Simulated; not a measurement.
The curium ion Cm3+, configuration [Rn] 5f6 7p1 (not the ground configuration).

Calculated with a radial shooting solver on a logarithmic mesh with Libxc functionals: scalar-relativistic Kohn-Sham, LDA (Slater exchange, Perdew-Wang correlation), spin-polarised, spherical densities, finite nucleus; open shells are filled with parallel spins first (spin-orbit coupling, left out, can overturn this in heavy ions); Fermi nuclear charge, rms radius 5.8153 fm.

Energy parts (hartree):
part                       energy
total                 -31182.2102
kinetic                37300.2021
electron-nucleus      -79405.7768
Hartree                11417.0496
exchange-correlation    -493.6852

Orbitals (lengths in bohr, moments of r in powers of bohr; <r^-3> diverges for s and p1/2; r(max) is where P^2 peaks):
orbital  occ.  eigenvalue (hartree)  <r^-3>    r(max)
1s up       1             -4727.494       -  0.007518
1s down     1             -4727.494       -  0.007518
2s up       1             -899.8567       -   0.04522
2s down     1             -899.8548       -   0.04522
2p up       3             -736.9943   57000   0.03910
2p down     3             -736.9925   57000   0.03910
3s up       1             -231.3449       -    0.1283
3s down     1             -231.3172       -    0.1283
3p up       3             -186.5789   14060    0.1321
3p down     3             -186.5500   14060    0.1321
3d up       5             -150.0832    1501    0.1082
3d down     5             -150.0598    1502    0.1082
4s up       1             -61.38245       -    0.2850
4s down     1             -61.36174       -    0.2850
4p up       3             -46.77388    3783    0.3067
4p down     3             -46.75459    3782    0.3067
4d up       5             -32.90902   371.4    0.3093
4d down     5             -32.88780   371.4    0.3093
4f up       7             -18.53094   84.57    0.2660
4f down     7             -18.50145   84.58    0.2660
5s up       1             -14.98365       -    0.5852
5s down     1             -14.89249       -    0.5844
5p up       3             -10.35464   945.5    0.6524
5p down     3             -10.24143   953.1    0.6511
5d up       5              -5.70878   77.28    0.7315
5d down     5              -5.57732   77.98    0.7294
6s up       1              -3.25299       -     1.221
6s down     1              -3.13319       -     1.225
6p up       3              -2.08647   168.2     1.451
6p down     3              -1.99556   160.6     1.464
5f up       6              -1.46682   9.362    0.9090
5f down     0              -1.33666   9.194    0.9079
7p up       1              -0.72286   31.60     3.421
7p down     0              -0.67682   30.59     3.467

The highest occupied level is 7p up at -19.670 eV. The configuration is held as typed, so some empty levels lie below it. The density falls to 0.001 e/bohr^3 at r = 4.47 bohr. The electron density at the nucleus is 9.607e+06 e/bohr^3 (large components only). The spin density at the nucleus is -21.05 e/bohr^3 (1s -0.33, 2s -3.94, 3s -17.49, 4s 12.78, 5s -70.24, 6s 58.17). Summed over all electrons, <r^2> = 61.13 bohr^2, which gives a Langevin (diamagnetic) susceptibility term of -48.4 x 10^-6 cm^3/mol.

Time and hardware: the run behind this needed 0.45 s (wall time) on one thread (processor not recorded).
